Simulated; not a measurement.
Relaxation path of B2F3 (intended: SMILES F[B]B(F)F) (bond B3-F4 stretched by 0.9 A). Method: B3LYP (VWN5)/def2-TZVP, unrestricted.

```xyz
5

F      2.3211    -0.4296    -0.1006
B      1.0512    -0.2962     0.0550
B     -0.4977    -0.0867    -0.0124
F     -1.4993     1.9103     0.2055
F     -1.3754    -1.0977    -0.1475
```
Charge 0, spin multiplicity 2.

Energy above the end point at the optimiser's evaluations (trial steps that it rejected included):

```
evaluation  kcal/mol
----------  --------
1              93.57
2              65.99
3              35.22
5               7.62
6               0.57
7               1.06
8               0.16
9               0.04
10              0.07
12              0.00
13              0.00
14              0.00
```

Distances along the way (Å):

```
evaluation  B3–F4  B2–B3  B3–F5
----------  -----  -----  -----
1            2.24   1.56   1.35
3            1.72   1.60   1.32
6            1.33   1.65   1.33
8            1.33   1.65   1.33
11           1.33   1.66   1.33
14           1.33   1.66   1.33
```

Outcome: the intended bonds are there; minimum (Cs). <S²> = 0.75.
